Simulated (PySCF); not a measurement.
PySCF input:

```python
from pyscf import gto, scf, dft

mol = gto.M(
    atom='''
    B    -0.00000000   -0.00000000   -1.23654521
    Cl    0.00000000    0.00000000    0.36368977
    ''',
    basis='def2-tzvpd',
    charge=1,
    spin=1,
    symmetry='C2v',
    verbose=4,
)

mf = dft.UKS(mol, xc='pw6b95').density_fit(auxbasis='def2-universal-jkfit')
mf.grids.level = 3
mf.conv_tol = 1e-9
mf.max_cycle = 100
mf.max_memory = 1500
mf.kernel()
if not mf.converged:
    mf = mf.newton()
    mf.kernel(mf.make_rdm1())
mf.analyze()
```

Problem. Predict the final energy.

Solution. -485.03638 Eh (PW6B95/def2-TZVPD).
